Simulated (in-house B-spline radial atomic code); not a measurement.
Ionisation energies along the 112-electron series, configuration [Rn] 5f14 6d10 7s2, as differences of self-consistent energies. Dirac energy differences include first-order Breit, QED and recoil terms. NIST's values go from ground level to ground level; the uncertainty of those that are theory runs from under 0.1 % in few-electron ions to several per cent in heavy many-electron ones. Computed with a B-spline radial code for spherical atoms: Dirac-Hartree-Fock, average of the configuration, finite nuclei.

For ions that NIST doesn't list, the configuration is carried over from the isoelectronic series.

```tsv
ion	configuration after	ionisation energy (eV)	IE/(q+1)² (eV)	-ε less Coulomb ΔSCF (eV)	Breit and QED recoil part (eV)
Cn	[Rn] 5f14 6d10 7s1	11.57	11.573	0.3631	-0.093349
Fl2+	[Rn] 5f14 6d10 7s1	?	?	?	?
Mc3+	[Rn] 5f14 6d10 7s1	46.52	2.9072	0.49039	-0.1817
Lv4+	[Rn] 5f14 6d10 7s1	60.57	2.4229	0.47867	-0.21576
Ts5+	[Rn] 5f14 6d10 7s1	?	?	?	?
Og6+	[Rn] 5f14 6d10 7s1	91.92	1.8759	0.46885	-0.29058
```

Question: Fill in the row of Fl2+.

Answer: ionisation energy (eV): 33.60; IE/(q+1)² (eV): 3.733; -ε less Coulomb ΔSCF (eV): 0.51024; Breit and QED recoil part (eV): -0.14986.

Question: Fill in the row of Ts5+.

Answer: ionisation energy (eV): 75.72; IE/(q+1)² (eV): 2.1033; -ε less Coulomb ΔSCF (eV): 0.47206; Breit and QED recoil part (eV): -0.25208.

Run times: 12 timed runs behind this needed 1.7 to 2.6 s of wall time each (median 1.9 s), on one thread (processor not recorded).
